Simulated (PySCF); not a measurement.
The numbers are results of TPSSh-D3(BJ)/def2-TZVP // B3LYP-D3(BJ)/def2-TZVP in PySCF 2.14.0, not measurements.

```python
import json, numpy as np
from pyscf import gto, dft
from fastk import lowrank_exchange
atoms = """
C      1.348667     0.456491     0.317762
C      0.528538    -0.551169     0.052533
C     -0.903189    -0.417452    -0.372247
O     -1.404463     0.906840    -0.364732
H      2.370355     0.283173     0.627582
H      1.031237     1.486670     0.216567
H      0.882725    -1.574637     0.144173
H     -1.524347    -1.076593     0.251100
H     -1.015235    -0.771824    -1.401166
H     -1.314288     1.258502     0.528429
"""
def scf(charge, spin, dm0=None):
    mol = gto.M(atom=atoms, basis='def2-tzvp', ecp={}, charge=charge, spin=spin, verbose=4, max_memory=5040)
    mf = dft.KS(mol, xc='tpssh').density_fit(auxbasis="def2-universal-jkfit")
    mf.disp = 'd3bj'
    mf.grids.level = 3
    mf.conv_tol = 1e-8
    mf.max_cycle = 60
    mf.kernel(dm0)
    if not mf.converged:
        mf = mf.newton().run(mf.mo_coeff, mf.mo_occ).undo_soscf()
    return mf
mf = scf(0, 0)
lowrank_exchange(mf)  # same exchange matrices as the stock routine, built faster for response steps
e, occ = np.ravel(mf.mo_energy), np.ravel(mf.mo_occ)
ev = 27.211386245988
occupied, empty = np.sort(e[occ > 0]) * ev, np.sort(e[occ == 0]) * ev
print("highest occupied levels (eV):", np.round(occupied[-6:], 3))
print("lowest empty levels (eV):", np.round(empty[:6], 3))
res = dict(converged=bool(mf.converged), energy=mf.e_tot, dispersion=float(mf.get_dispersion()) if mf.do_disp() else 0.0, nlc=bool(mf.do_nlc()), nao=mf.mol.nao, cycles=mf.cycles,
           occupied=occupied[-8:].tolist(), empty=empty[:8].tolist(), dipole=mf.dip_moment().tolist(), s2=float(mf.spin_square()[0]),
           mulliken=mf.mulliken_pop(verbose=3)[1].tolist(), meta_lowdin=mf.mulliken_meta(verbose=3)[1].tolist())
mf.grids = dft.gen_grid.Grids(mf.mol).set(level=2).build()  # coarser grid for the response steps
for singlet, n in ((True, 6), (False, 3)):
    td = mf.TDA(); td.singlet = singlet; td.nstates = n; td.conv_tol = 1e-4; td.kernel(); td.analyze(verbose=3)
    res["singlets" if singlet else "triplets"] = dict(e=(td.e * ev).tolist(), converged=np.ravel(td.converged).tolist(), f=td.oscillator_strength().tolist() if singlet else None)
dm = mf.make_rdm1()
res["vertical"] = []
for charge, spin in [(1, 1)]:
    ion = scf(charge, spin, np.array([dm / 2, dm / 2]) if dm.ndim == 2 else dm.sum(0))
    res["vertical"].append(dict(charge=charge, spin=spin, energy=ion.e_tot, converged=bool(ion.converged), s2=float(ion.spin_square()[0]), homo=float(np.ravel(ion.mo_energy)[np.ravel(ion.mo_occ) > 0].max() * ev)))
json.dump(res, open("result.json", "w"))
```

Output (fastk is a local helper that only speeds up exchange builds; the second block of atomic charges is the meta-Löwdin one):

```
nuclear repulsion = 118.695614807809
number of shells = 68
number of NR pGTOs = 232
number of NR cGTOs = 160
basis = def2-tzvp
ecp = {}

******** <class 'pyscf.df.df_jk.DFRKS'> ********
method = DFRKS
initial guess = minao
damping factor = 0
level_shift factor = 0
DIIS = <class 'pyscf.scf.diis.CDIIS'>
diis_start_cycle = 1
diis_space = 8
diis_damp = 0
SCF conv_tol = 1e-08
SCF conv_tol_grad = None
SCF max_cycles = 60
direct_scf = False
XC library pyscf.dft.libxc version 7.1.2
    S. Lehtola, C. Steigemann, M. J. T. Oliveira, and M. A. L. Marques,  SoftwareX 7, 1–5 (2018)
XC functionals = tpssh
    V. N. Staroverov, G. E. Scuseria, J. Tao, and J. P. Perdew,  J. Chem. Phys. 119, 12129 (2003)
radial grids:
    Treutler-Ahlrichs [JCP 102, 346 (1995); DOI:10.1063/1.469408] (M4) radial grids

becke partition: Becke, JCP 88, 2547 (1988); DOI:10.1063/1.454033
grids dens level: 3
symmetrized grids: False
small_rho_cutoff = 0
Initial guess from minao.
tot grids = 115288
******** <class 'pyscf.df.df.DF'> ********
auxbasis = def2-universal-jkfit
Calc dispersion correction with DFTD3.
Parameters: xc=tpssh, version=d3bj, atm=False
init E= -193.433133773153
  HOMO = -0.313314788194052  LUMO = -0.0818943807355303  gap/eV = 6.29727
cycle= 1 E= -193.112592720827  delta_E= 0.321  |g|= 0.708  |ddm|= 2.22
  HOMO = -0.113626125290367  LUMO = 0.0382364155910798  gap/eV = 4.13239
cycle= 2 E= -192.955059434817  delta_E= 0.158  |g|= 1.15  |ddm|=  1.8
  HOMO = -0.240264610403166  LUMO = 0.004624474403645  gap/eV = 6.66377
cycle= 3 E= -193.205671479875  delta_E= -0.251  |g|= 0.123  |ddm|= 1.39
  HOMO = -0.256193304274259  LUMO = -0.012916778800367  gap/eV = 6.61989
cycle= 4 E= -193.208472985688  delta_E= -0.0028  |g|= 0.0501  |ddm|= 0.118
  HOMO = -0.251146771938629  LUMO = -0.00693885193830113  gap/eV = 6.64524
cycle= 5 E= -193.209023218329  delta_E= -0.00055  |g|= 0.02  |ddm|= 0.042
  HOMO = -0.250818274079824  LUMO = -0.00643021538701305  gap/eV = 6.65014
cycle= 6 E= -193.209114635961  delta_E= -9.14e-05  |g|= 0.00587  |ddm|= 0.0156
  HOMO = -0.251141632981782  LUMO = -0.00676804369036077  gap/eV = 6.64974
cycle= 7 E= -193.209123577416  delta_E= -8.94e-06  |g|= 0.000605  |ddm|= 0.00462
  HOMO = -0.251134863208397  LUMO = -0.0067477778673215  gap/eV = 6.65011
cycle= 8 E= -193.209123668785  delta_E= -9.14e-08  |g|= 0.000168  |ddm|= 0.00082
  HOMO = -0.251136718476353  LUMO = -0.00674973715877769  gap/eV = 6.65011
cycle= 9 E= -193.209123674927  delta_E= -6.14e-09  |g|= 5.37e-05  |ddm|= 0.000168
  HOMO = -0.25113927553869  LUMO = -0.00675029800914473  gap/eV = 6.65016
Extra cycle  E= -193.209123674521  delta_E= 4.06e-10  |g|= 6.86e-05  |ddm|= 7.2e-05
converged SCF energy = -193.209123674521
highest occupied levels (eV): [-11.668 -10.558  -9.887  -8.743  -7.33   -6.834]
lowest empty levels (eV): [-0.184  0.88   1.615  2.321  2.839  3.168]
Calc dispersion correction with DFTD3.
Parameters: xc=tpssh, version=d3bj, atm=False
Dipole moment(X, Y, Z, Debye):  0.41006, -0.85258,  1.14140
 ** Mulliken atomic charges  **
charge of    0C =     -0.27669
charge of    1C =     -0.17504
charge of    2C =      0.04343
charge of    3O =     -0.45556
charge of    4H =      0.12446
charge of    5H =      0.12274
charge of    6H =      0.10584
charge of    7H =      0.09604
charge of    8H =      0.11125
charge of    9H =      0.30353
 ** Mulliken atomic charges  **
charge of    0C =     -0.26948
charge of    1C =     -0.11808
charge of    2C =      0.01658
charge of    3O =     -0.53493
charge of    4H =      0.12016
charge of    5H =      0.11607
charge of    6H =      0.11216
charge of    7H =      0.09751
charge of    8H =      0.12687
charge of    9H =      0.33315
tot grids = 77064

******** <class 'pyscf.tdscf.rks.TDA'> for <class 'pyscf.df.df_jk.DFRKS'> ********
nstates = 6 singlet
deg_eia_thresh = 1.000e-03
wfnsym = None
conv_tol = 0.0001
eigh lindep = 1e-12
eigh level_shift = 0
eigh max_cycle = 100

Excitation energies (eV)
[6.49470839 7.16881952 7.60099827 7.81812938 7.94966533 8.33668961]

** Singlet excitation energies and oscillator strengths **
Excited State   1:      6.49471 eV    190.90 nm  f=0.0239
Excited State   2:      7.16882 eV    172.95 nm  f=0.0171
Excited State   3:      7.60100 eV    163.12 nm  f=0.0076
Excited State   4:      7.81813 eV    158.59 nm  f=0.1481
Excited State   5:      7.94967 eV    155.96 nm  f=0.0630
Excited State   6:      8.33669 eV    148.72 nm  f=0.2293

******** <class 'pyscf.tdscf.rks.TDA'> for <class 'pyscf.df.df_jk.DFRKS'> ********
nstates = 3 triplet
deg_eia_thresh = 1.000e-03
wfnsym = None
conv_tol = 0.0001
eigh lindep = 1e-12
eigh level_shift = 0
eigh max_cycle = 100

Excitation energies (eV)
[4.51113763 6.32265747 6.90544195]

** Triplet excitation energies and oscillator strengths **
Excited State   1:      4.51114 eV    274.84 nm  f=0.0000
Excited State   2:      6.32266 eV    196.10 nm  f=0.0000
Excited State   3:      6.90544 eV    179.55 nm  f=0.0000

nuclear repulsion = 118.695614807809
number of shells = 68
number of NR pGTOs = 232
number of NR cGTOs = 160
basis = def2-tzvp
ecp = {}

******** <class 'pyscf.df.df_jk.DFUKS'> ********
method = DFUKS
initial guess = minao
damping factor = 0
level_shift factor = 0
DIIS = <class 'pyscf.scf.diis.CDIIS'>
diis_start_cycle = 1
diis_space = 8
diis_damp = 0
SCF conv_tol = 1e-08
SCF conv_tol_grad = None
SCF max_cycles = 60
direct_scf = False
number electrons alpha = 16  beta = 15
XC library pyscf.dft.libxc version 7.1.2
    S. Lehtola, C. Steigemann, M. J. T. Oliveira, and M. A. L. Marques,  SoftwareX 7, 1–5 (2018)
XC functionals = tpssh
    V. N. Staroverov, G. E. Scuseria, J. Tao, and J. P. Perdew,  J. Chem. Phys. 119, 12129 (2003)
radial grids:
    Treutler-Ahlrichs [JCP 102, 346 (1995); DOI:10.1063/1.469408] (M4) radial grids

becke partition: Becke, JCP 88, 2547 (1988); DOI:10.1063/1.454033
grids dens level: 3
symmetrized grids: False
small_rho_cutoff = 0
tot grids = 115288
******** <class 'pyscf.df.df.DF'> ********
auxbasis = def2-universal-jkfit
Calc dispersion correction with DFTD3.
Parameters: xc=tpssh, version=d3bj, atm=False
init E= -193.209123674521
  alpha nocc = 16  HOMO = -0.251137016272889  LUMO = -0.00675014194728973
  beta  nocc = 15  HOMO = -0.269386551692812  LUMO = -0.251137016272889

WARN: HOMO -0.251137016272889 >= LUMO -0.251137016272889

cycle= 1 E= -192.820283201733  delta_E= 0.389  |g|= 0.235  |ddm|= 0.457
  alpha nocc = 16  HOMO = -0.571087630302554  LUMO = -0.305673675445767
  beta  nocc = 15  HOMO = -0.564551595518864  LUMO = -0.521513101264517
  HOMO = -0.564551595519  LUMO = -0.521513101265  gap/eV = 1.17114
cycle= 2 E= -192.792202033136  delta_E= 0.0281  |g|= 0.331  |ddm|= 0.498
  alpha nocc = 16  HOMO = -0.530456102635586  LUMO = -0.234231413776104
  beta  nocc = 15  HOMO = -0.530545766715459  LUMO = -0.46647199969123
  HOMO = -0.530456102636  LUMO = -0.466471999691  gap/eV = 1.74110
cycle= 3 E= -192.824469252385  delta_E= -0.0323  |g|= 0.257  |ddm|= 0.396
  alpha nocc = 16  HOMO = -0.530612508601546  LUMO = -0.238833018305971
  beta  nocc = 15  HOMO = -0.5033299657666  LUMO = -0.463114272383994
  HOMO = -0.503329965767  LUMO = -0.463114272384  gap/eV = 1.09432
cycle= 4 E= -192.855855429414  delta_E= -0.0314  |g|= 0.0187  |ddm|=  0.2
  alpha nocc = 16  HOMO = -0.525526219211636  LUMO = -0.234107587777657
  beta  nocc = 15  HOMO = -0.49919933197847  LUMO = -0.455997964520044
  HOMO = -0.499199331978  LUMO = -0.45599796452  gap/eV = 1.17557
cycle= 5 E= -192.855888128507  delta_E= -3.27e-05  |g|= 0.0195  |ddm|= 0.0269
  alpha nocc = 16  HOMO = -0.52584743557828  LUMO = -0.233406601994375
  beta  nocc = 15  HOMO = -0.49897111152173  LUMO = -0.455330500531627
  HOMO = -0.498971111522  LUMO = -0.455330500532  gap/eV = 1.18752
cycle= 6 E= -192.856077217217  delta_E= -0.000189  |g|= 0.00333  |ddm|= 0.0132
  alpha nocc = 16  HOMO = -0.526027346369474  LUMO = -0.233343911783461
  beta  nocc = 15  HOMO = -0.498957124218403  LUMO = -0.455159771503165
  HOMO = -0.498957124218  LUMO = -0.455159771503  gap/eV = 1.19179
cycle= 7 E= -192.856084357176  delta_E= -7.14e-06  |g|= 0.00275  |ddm|= 0.00421
  alpha nocc = 16  HOMO = -0.526068513691504  LUMO = -0.233397222928136
  beta  nocc = 15  HOMO = -0.499077056336205  LUMO = -0.455146753729277
  HOMO = -0.499077056336  LUMO = -0.455146753729  gap/eV = 1.19540
cycle= 8 E= -192.856088204389  delta_E= -3.85e-06  |g|= 0.00133  |ddm|= 0.00221
  alpha nocc = 16  HOMO = -0.525962340852833  LUMO = -0.233441640630339
  beta  nocc = 15  HOMO = -0.499045919491152  LUMO = -0.455126190248972
  HOMO = -0.499045919491  LUMO = -0.455126190249  gap/eV = 1.19512
cycle= 9 E= -192.856089427034  delta_E= -1.22e-06  |g|= 0.000304  |ddm|= 0.00144
  alpha nocc = 16  HOMO = -0.525920862687288  LUMO = -0.233420499784167
  beta  nocc = 15  HOMO = -0.499030055267024  LUMO = -0.455101070365696
  HOMO = -0.499030055267  LUMO = -0.455101070366  gap/eV = 1.19537
cycle= 10 E= -192.856089510307  delta_E= -8.33e-08  |g|= 8.73e-05  |ddm|= 0.000474
  alpha nocc = 16  HOMO = -0.525924918778835  LUMO = -0.233419647849821
  beta  nocc = 15  HOMO = -0.49903973255606  LUMO = -0.45510683532402
  HOMO = -0.499039732556  LUMO = -0.455106835324  gap/eV = 1.19548
cycle= 11 E= -192.856089514719  delta_E= -4.41e-09  |g|= 7.79e-05  |ddm|= 0.000154
  alpha nocc = 16  HOMO = -0.525904394602749  LUMO = -0.233442853622421
  beta  nocc = 15  HOMO = -0.499031730489971  LUMO = -0.4551168923749
  HOMO = -0.49903173049  LUMO = -0.455116892375  gap/eV = 1.19498
Extra cycle  E= -192.856089464349  delta_E= 5.04e-08  |g|= 0.000324  |ddm|= 0.000313
converged SCF energy = -192.856089464349  <S^2> = 0.75518502  2S+1 = 2.0051783
```

Cost: about 6 core-minutes (a rough figure).
